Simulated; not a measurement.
All-electron atom: Ag XLVI in 1s1.75 2s0.25 (fractional occupations, a model configuration).

Method: scalar-relativistic Kohn-Sham, TASK exchange with Perdew-Wang LDA correlation, spin-polarised, spherical densities, finite nucleus; open shells are filled with parallel spins first (spin-orbit coupling, left out, can overturn this in heavy ions); meta-GGA in the generalised Kohn-Sham scheme; Fermi nuclear charge, rms radius 4.5454 fm; computed with a radial shooting solver on a logarithmic mesh with Libxc functionals.

Energy parts (eV):
part                       energy
total                  -55512.943
kinetic                 59037.835
electron-nucleus      -115229.894
Hartree                  1399.121
exchange-correlation     -720.006

Orbitals (lengths in bohr, moments of r in powers of bohr; r(max) is where P^2 peaks):
\begin{tabular}{lrrrr}
orbital & occ. & eigenvalue (eV) & r(max) & <r> \\ \hline
1s up & 1 & -30036.39 & 0.02006 & 0.03082 \\
1s down & 0.75 & -29979.88 & 0.02009 & 0.03086 \\
2s up & 0.25 & -7360.666 & 0.1088 & 0.1256 \\
\end{tabular}

The highest occupied level is 2s up at -7360.7 eV. Summed over all electrons, <r^2> = 0.006857 bohr^2, which gives a Langevin (diamagnetic) susceptibility term of -0.00543 x 10^-6 cm^3/mol. The electron density at the nucleus is 1.187e+05 e/bohr^3 (large components only). Spin moment in Bohr magnetons: 0.5.

Empty levels of this run are not shown, since the potential may be unsettled where no density lies.

Run time: the run behind this needed 0.05 s on one thread (processor not recorded).
